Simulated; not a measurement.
Q: Bh, 107 electrons, occupied as [Rn] 5f14 6d4.5 7s2 7d0.5 (fractional occupations, a model configuration). All-electron calculation, Dirac Kohn-Sham, RPBE, spin-unpolarised, spherical densities, finite nucleus; open shells fill j = l - 1/2 first; Fermi nuclear charge, rms radius 5.97 fm (estimated from 0.836 A^(1/3) + 0.57 fm). Program: a radial shooting solver on a logarithmic mesh with Libxc functionals.

Spin-orbit splittings of the eigenvalues, e(l+1/2) - e(l-1/2), with zeta = 2 splitting/(2l+1) and mean radii in bohr:

| shell | occ. | splitting (eV) | zeta (eV) | <r> j=l-1/2 | <r> j=l+1/2 |
|---|---|---|---|---|---|
| 2p | 6 | 8390 | 5593 | 0.03454 | 0.04705 |
| 3p | 6 | 2007 | 1338 | 0.1074 | 0.1297 |
| 3d | 10 | ? | ? | 0.1108 | 0.1171 |
| 4p | 6 | 561.0 | 374.0 | 0.2446 | 0.2859 |
| 4d | 10 | 94.87 | 37.95 | 0.2780 | 0.2894 |
| 4f | 14 | 27.35 | 7.813 | 0.2695 | 0.2749 |
| 5p | 6 | 154.0 | 102.7 | 0.5080 | 0.5920 |
| 5d | 10 | 22.32 | 8.927 | 0.6346 | 0.6613 |
| 5f | 14 | 4.079 | 1.165 | 0.8220 | 0.8443 |
| 6p | 6 | 27.57 | 18.38 | 1.148 | 1.405 |
| 6d | 4.5 | 1.692 | 0.6768 | 2.057 | 2.241 |
| 7p | 0 | 1.786 | 1.190 | 3.669 | 4.918 |
| 7d | 0.5 | 0.01019 | 0.004074 | 14.42 | 14.71 |

Estimate the 3d splitting.

A: 362.3 eV (zeta = 144.9 eV).

Cost: the run behind this took 0.36 s (wall time) on one thread (processor not recorded).
